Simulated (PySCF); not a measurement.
NICS in isomers of C6H5NO2.

NICS = −σ at a ghost point: NICS(0) at the centroid of the ring atoms, NICS(1) 1 Å to either side along the normal of their mean plane, zz for the tensor component along that normal. Level: GIAO PBE0/pcSseg-1 (PySCF, non-relativistic, gas phase) on the GFN2-xTB geometries, one conformer each. Atom numbers follow the mapped SMILES.

Task: Order these rings by mean NICS(1)zz, lowest (most negative) first (ppm).
A. ring C4–C5–C6–N7–C8–C9 in `[O:1]=[CH:2][O:3][c:4]1[cH:5][cH:6][n:7][cH:8][cH:9]1`
B. ring C3–C4–C6–C7–C8 in `[N:1]#[C:2][CH:3]1[C:4](=[O:5])[CH2:6][CH2:7][C:8]1=[O:9]`
C. ring C2–C3–O4–C5–C8–O9 in `[CH3:1][C:2]1=[CH:3][O:4][C:5]([C:6]#[N:7])=[CH:8][O:9]1`

Result: A (-28.0), B (-2.6), C (21.1).

```tsv
SMILES	ring	NICS(0)	NICS(1)	NICS(1)zz	HOMA	rms pucker (Å)	ring atoms with four or more neighbours
O=COc1ccncc1	6-membered ring with N; formal bonds all aromatic	-8.9	-11.3	-28.0	0.99	0.00	0
N#CC1C(=O)CCC1=O	5-membered carbocycle; formal bonds all single	5.3	-1.2	-2.6	–	0.10	3
CC1=COC(C#N)=CO1	6-membered ring with 2 O; formal bonds 2 double, 4 single	8.0	5.0	21.1	-0.88	0.00	0
```

NICS(0) gives the same order. The isotropic NICS(1) gives the same order. HOMA uses Krygowski's 1993 parameters; it is left out where a ring has a four-coordinate atom, a triple bond, no multiple bond or a kind of bond without parameters. NICS(1) and NICS(1)zz are means over the two faces.

Timing: 3 timed runs behind this (PBE0/pcSseg-1 NMR shielding; inputs of 14 atoms) took 19 to 49 s of wall time each, on one thread of Arm Neoverse V1 or Intel Xeon at 2.5 GHz (where recorded). Some machines were shared with other jobs.
